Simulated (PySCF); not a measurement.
BiF₃, singlet, geometry from GFN2-xTB (such geometries of metal compounds can be far from the true shape) (core potentials on Bi).

Input for PySCF:
```python
from pyscf import gto, scf, dft

mol = gto.M(
    atom='''
Bi    0.002834   -0.004030    0.273107
F    -1.352636   -1.009807   -0.840693
F    -0.221867    1.687162   -0.812624
F     1.548371   -0.640186   -0.865338
''',
    basis='def2-svp',
    ecp={'Bi': 'def2-svp'},
    charge=0,
    spin=0,
    verbose=4,
)

mf = dft.RKS(mol)
mf.xc = 'camb3lyp'
mf.grids.atom_grid = (99, 590)
mf.grids.prune = None
mf.kernel()
```

### Question
What does this run give for the Mulliken (on the basis functions themselves) charges in atom order, HOMO-LUMO gap?

### Answer

```yaml
Mulliken (on the basis functions themselves) charges in atom order: Bi1 1.36, F2 -0.45, F3 -0.45, F4 -0.45
HOMO-LUMO gap: 10.30 eV
```
